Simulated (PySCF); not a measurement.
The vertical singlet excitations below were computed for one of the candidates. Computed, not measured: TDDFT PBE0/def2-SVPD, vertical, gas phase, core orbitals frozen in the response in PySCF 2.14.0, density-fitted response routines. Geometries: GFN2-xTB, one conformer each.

```tsv
state	E (eV)	f
S1	2.79	0.0000
S2	5.86	0.0013
S3	5.89	0.0045
S4	6.30	0.0007
S5	6.55	0.0012
S6	6.89	0.017
```

Triplets computed (Tamm–Dancoff): 2.32, 5.16 eV.

Orbital energies (eV): HOMO-3 -9.99, HOMO-2 -9.82, HOMO-1 -9.28, HOMO -6.70, LUMO -1.94, LUMO+1 0.36, LUMO+2 1.07.

Task: Which candidate is it? All have the formula C5H7ClO.
A. `CC(C)(Cl)C=C=O`
B. `CC/C=C\C(=O)Cl`
C. `CC(=O)/C(C)=C/Cl`
D. `CC(C)C(Cl)=C=O`

Result: D. Its S1, at 2.79 eV, is the lowest among the candidates; the nearest of the others has S1 at 3.66 eV. S1 is HOMO→LUMO (99%). Löwdin shares by element: HOMO carbon 50% or more, chlorine 21%, oxygen 19%; LUMO carbon 46% or more, oxygen 28%, chlorine 20%. At the same level the other candidates give, for their lowest levels:
- `CC(C)(Cl)C=C=O`: 3.66 eV (f 0.000); 5.99 eV (f 0.001); 6.09 eV (f 0.036); 6.21 eV (f 0.071); 6.42 eV (f 0.033); T1 3.27 eV; HOMO -7.14, LUMO -1.41 eV
- `CC(=O)/C(C)=C/Cl`: 3.81 eV (f 0.000); 5.34 eV (f 0.318); 6.06 eV (f 0.000); 6.86 eV (f 0.003); 7.07 eV (f 0.006); T1 3.29 eV; HOMO -7.67, LUMO -1.91 eV
- `CC/C=C\C(=O)Cl`: 4.31 eV (f 0.000); 5.51 eV (f 0.005); 5.54 eV (f 0.375); 5.99 eV (f 0.010); 6.74 eV (f 0.000); T1 3.45 eV; HOMO -8.34, LUMO -2.24 eV

The values belong to the conformer `[CH3:1][CH:2]([CH3:3])[C:4]([Cl:5])=[C:6]=[O:7]`: C1–C2–C4–Cl5 61°.

Time and hardware: 4 timed runs behind this (TDDFT PBE0/def2-SVPD; inputs of 14 atoms) took 25 to 63 s of wall time each, on one thread of various Arm Neoverse and Intel Xeon processors (where recorded). Some hosts were shared with other jobs.
